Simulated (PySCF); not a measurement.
C2H2ClF, SMILES C=C(F)Cl. Atoms are numbered in the order given.

```xyz
6

C      1.0662    -1.2726     0.0000
C      0.0143    -0.4565     0.0000
F     -1.2414    -0.8904     0.0000
Cl     0.1004     1.2712     0.0000
H      2.0777    -0.8716     0.0000
H      0.9048    -2.3511     0.0000
```
Charge 0, spin multiplicity 1.

The structure is a stationary point at TPSSh-D3(BJ)/def2-SVP.

Two levels are set side by side: PBE/pcSseg-2 (PySCF) and HF/pcSseg-2 (PySCF). GIAO shifts against CFCl3 (¹⁹F), HCl (³⁵Cl), TMS (¹H), TMS (¹³C) at the same level; non-relativistic, no solvent, atoms listed together averaged. Without spin–orbit terms, shifts of atoms bonded to Cl or Br come out too high at both levels. Differences are taken from unrounded values.

| quantity | HF | PBE | PBE minus HF |
|---|---|---|---|
| δ(¹³C) of C1 (ppm) | 102.3 | 96.2 | -6.1 |
| δ(¹³C) of C2 (ppm) | 169.3 | 174.5 | 5.2 |
| δ(¹⁹F) of F3 (ppm) | -56.9 | -76.1 | -19.2 |
| δ(³⁵Cl) of Cl4 (ppm) | 218.1 | 313.4 | 95.3 |

Rough cost on one machine, each run with all the roots and properties that it gave: HF against PBE within a factor of 2.
